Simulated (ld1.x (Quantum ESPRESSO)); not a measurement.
# Cutoff test, magnesium, TM

* Element: Mg
* Generator: ld1.x (Quantum ESPRESSO) 7.5
* Type: norm-conserving Troullier–Martins (Kleinman–Bylander form)
* Functional: BP86
* Relativity: scalar-relativistic
* Frozen core: [Ne]
* Valence charge: 2
* Reference configuration: 3s1.75 3p0 (charge +0.25)
* Partial waves: 3s (bound): rc 2.55 bohr; 3d channel at 0.35 Ry: rc 2.00 bohr; 3p (bound, empty): rc 2.55 bohr
* Local potential: the p channel
* Core correction: Bessel-smoothed model core inside 1.45 bohr

The pseudo-atom Hamiltonian at the reference potential is diagonalised in spherical Bessel functions j_l(qr) that vanish at 20 bohr, with q² up to the cutoff. All-electron valence levels (Ry): 3s -0.4700, 3p -0.2005.

Q: How do the lowest levels (Ry) of each channel move with the cutoff, and are there ghosts?

A:

```json
{"cutoff (Ry)": "8", "s #1": "-0.4689", "s #2": "-0.0531", "d #1": "-0.0004", "p #1": "-0.2005", "f #1": "0.0646", "f #2": "0.1875", "Σ f·Δε (mRy)": "1.9"}
{"cutoff (Ry)": "10", "s #1": "-0.4690", "s #2": "-0.0531", "d #1": "-0.0005", "p #1": "-0.2005", "f #1": "0.0646", "f #2": "0.1875", "Σ f·Δε (mRy)": "1.8"}
{"cutoff (Ry)": "12", "s #1": "-0.4691", "s #2": "-0.0531", "d #1": "-0.0005", "p #1": "-0.2005", "f #1": "0.0646", "f #2": "0.1875", "Σ f·Δε (mRy)": "1.6"}
{"cutoff (Ry)": "15", "s #1": "-0.4694", "s #2": "-0.0532", "d #1": "-0.0006", "p #1": "-0.2005", "f #1": "0.0646", "f #2": "0.1875", "Σ f·Δε (mRy)": "1.0"}
{"cutoff (Ry)": "18", "s #1": "-0.4698", "s #2": "-0.0532", "d #1": "-0.0006", "p #1": "-0.2005", "f #1": "0.0646", "f #2": "0.1875", "Σ f·Δε (mRy)": "0.3"}
{"cutoff (Ry)": "21", "s #1": "-0.4699", "s #2": "-0.0532", "d #1": "-0.0006", "p #1": "-0.2005", "f #1": "0.0646", "f #2": "0.1875", "Σ f·Δε (mRy)": "0.1"}
{"cutoff (Ry)": "25", "s #1": "-0.4700", "s #2": "-0.0532", "d #1": "-0.0006", "p #1": "-0.2005", "f #1": "0.0646", "f #2": "0.1875", "Σ f·Δε (mRy)": "0.1"}
{"cutoff (Ry)": "400", "s #1": "-0.4700", "s #2": "-0.0532", "d #1": "-0.0006", "p #1": "-0.2005", "f #1": "0.0646", "f #2": "0.1875", "Σ f·Δε (mRy)": "0.0"}
```

Result: no extra level below or beside the all-electron valence levels (s, d, p, f tested); 10 mRy is reached at 6 Ry and 1 mRy at 18 Ry.

Time and hardware: the calculation behind this needed 0.94 s of wall time on one thread (processor not recorded).
